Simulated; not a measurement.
Species: Ac. Configuration: [Rn] 6d2 7s1 (not the ground configuration). Calculated with a radial shooting solver on a logarithmic mesh with Libxc functionals: scalar-relativistic Kohn-Sham, PBEsol, spin-polarised, spherical densities, finite nucleus; open shells are filled with parallel spins first (spin-orbit coupling, left out, can overturn this in heavy ions); Fermi nuclear charge, rms radius 5.6697 fm.

Normalised radial functions P(r) = r R(r), r in bohr:

```
   r/bohr * 5d down, o 6p up (the largest magnitude, 1.18, reaches the edge; | marks zero, & curves that meet)
0.0007769                             &
  0.00107                             &
 0.001473                             &
 0.002029                             &
 0.002794                             &
 0.003879                             &
 0.005342                             *o
 0.007356                             *o
  0.01013                             *o
  0.01395                             * o
  0.01921                             |* o
  0.02646                             | *o
  0.03644                             |  o*
  0.05018                             | o   *
   0.0691                            o|        *
  0.09592                         o   |         *
   0.1321                         o   |     *
   0.1819                         *   |o
   0.2505                *            |     o
    0.345                 *           |    o
   0.4751                        o    |  *
   0.6543                   o         |                    *
    0.901                           o |                          *
    1.241                             |           o      *
    1.709                             |       *          o
    2.353                             | *            o
    3.267                             *      o
    4.499                             * o
    6.195                             &
    8.532                             &
    11.75                             &
```

5d down: eigenvalue -79.002 eV, 2 radial nodes at r = 0.163, 0.452 bohr, <r> = 0.961 bohr, 90 % of the charge inside 1.40 bohr. 6p up: eigenvalue -19.470 eV, 4 radial nodes at r = 0.0622, 0.177, 0.411, 0.951 bohr, <r> = 2.00 bohr, 90 % of the charge inside 2.90 bohr.

Run time: the calculation behind this needed 0.4 s on one thread (processor not recorded).
